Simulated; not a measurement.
Q: These are the eigenvalues of the occupied orbitals of an atom or ion with whole-number occupations (hartree). Calculated with a radial shooting solver on a logarithmic mesh with Libxc functionals: Dirac Kohn-Sham, PBEsol, spin-unpolarised, spherical densities, finite nucleus; Fermi nuclear charge, rms radius of each element as measured or else 0.836 A^(1/3) + 0.57 fm.

orbital  eigenvalue
1s1/2     -5492.307
2s1/2     -1069.356
2p1/2     -1036.894
2p3/2     -798.6614
3s1/2     -279.2158
3p1/2     -263.9050
3p3/2     -207.5555
3d3/2     -183.4575
3d5/2     -172.8012
4s1/2     -75.92397
4p1/2     -68.71484
4p3/2     -53.27883
4d3/2     -41.91365
4d5/2     -39.20586
4f5/2     -24.22401
4f7/2     -23.46278
5s1/2     -18.41432
5p1/2     -15.38620
5p3/2     -11.30868
5d3/2      -6.87886
5d5/2      -6.27943
6s1/2      -3.43855
6p1/2      -2.51462
6p3/2      -1.86371
5f5/2      -1.38722
5f7/2      -1.29653

Which element is it, and in what charge state? The configuration may be excited. Open shells, if any, are shared by 2j + 1.

A: Z = 102, nobelium, charge +3: No3+ in [Rn] 5f13. The list shows which subshells hold electrons but not how many an open one holds; the 1s level, -5492.3 hartree, gives Z - s = 104.8 by -(Z - s)^2/2, which with screening and relativity narrows Z to a few neighbours, and the depths of the outer levels then fix element, charge and occupations together.

Time and hardware: the run behind this took 0.15 s (wall time) on one thread (processor not recorded).
